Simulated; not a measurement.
The numbers below are computed, except where a source is named.
Species: Mg. Configuration: [He] 2s2 2p4 3s2 3p2 (not the ground configuration). Level of theory: scalar-relativistic Kohn-Sham, B86b exchange with PBE correlation, spin-polarised, spherical densities, point nucleus; open shells are filled with parallel spins first (a radial shooting solver on a logarithmic mesh with Libxc functionals).

Normalised radial functions P(r) = r R(r), r in bohr:

r,2s up,2p up,3s down
0.004192,0.0881,0.0011,0.0260
0.006105,0.1252,0.0022,0.0370
0.008821,0.1747,0.0045,0.0516
0.01285,0.2418,0.0092,0.0714
0.01871,0.3267,0.0188,0.0965
0.02725,0.4260,0.0378,0.1258
0.03937,0.5240,0.0734,0.1545
0.05734,0.5938,0.1401,0.1745
0.08352,0.5777,0.2562,0.1683
0.1207,0.4079,0.4362,0.1152
0.1758,0.0218,0.6923,-0.0032
0.256,-0.5427,0.9826,-0.1712
0.3728,-1.0844,1.2013,-0.3134
0.5387,-1.2926,1.2018,-0.3042
0.7845,-1.0287,0.9218,-0.0562
1.143,-0.5180,0.4962,0.3507
1.651,-0.1532,0.1733,0.6594
2.404,-0.0211,0.0320,0.6603
3.502,-0.0010,0.0024,0.3977
5.1,0.0000,0.0001,0.1399
7.369,0.0000,0.0000,0.0264
10.73,0.0000,0.0000,0.0020

2s up: eigenvalue -113.79 eV, 1 radial node at r = 0.179 bohr, <r> = 0.651 bohr, 90 % of the charge inside 1.02 bohr. 2p up: eigenvalue -81.950 eV, 0 radial nodes, <r> = 0.610 bohr, 90 % of the charge inside 1.02 bohr. 3s down: eigenvalue -8.289 eV, 2 radial nodes at r = 0.174, 0.830 bohr, <r> = 2.40 bohr, 90 % of the charge inside 3.66 bohr.

Timing: the run behind this took 0.19 s of wall time on one thread of Arm Neoverse N1. The host was shared with other jobs.
